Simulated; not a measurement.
Input file:

```yaml
crystal:
  periodic: [false, false, false]
  atoms:
    - { symbol: Ga, position_ang: [0.0, 0.0, 0.0] }
    - { symbol: C, position_ang: [0.0, 0.0, 2.33] }
    - { symbol: H, position_ang: [-0.9996, -0.3092, 2.7005] }
    - { symbol: H, position_ang: [0.7676, -0.7111, 2.7005] }
    - { symbol: H, position_ang: [0.232, 1.0203, 2.7005] }
    - { symbol: H, position_ang: [1.3596, 0.0, -0.785] }
    - { symbol: H, position_ang: [-1.3596, 0.0, -0.785] }
    - { symbol: "N", position_ang: [-0.2856, -2.0969, 0.7032] }
    - { symbol: H, position_ang: [-0.7008, -2.8225, 0.0515] }
    - { symbol: H, position_ang: [-0.0061, -2.368, 1.6891] }
    - { symbol: H, position_ang: [-0.1817, -1.3338, 1.8626] }
basis:
  gaussian: { orbitals: def2-SVP }
hamiltonian:
  xc: b3lyp
  dispersion: d4
relax:
  f_tol: 0.15
  max_steps: 25
  restrain:
    - { distance: [0, 7], at: 1.93, k: 30.0 }
    - { distance: [10, 1], at: 1.11, k: 30.0 }
    - { distance: [0, 1], at: 3.18, k: 30.0 }
    - { distance: [10, 7], at: 2.26, k: 30.0 }
```

Command:

```bash
$ dft run input.yaml --threads 2 --pin off --max-ram 3072MiB --backend cpu --events-out ev --progress --plain --runs-dir out
```

Hardware: 2 threads of Arm Neoverse V1 (shared host).

Problem. Roughly how long does this run take, and how much memory?

Solution. 39 s, with a peak of 0.22 GiB, for 14 ionic steps.
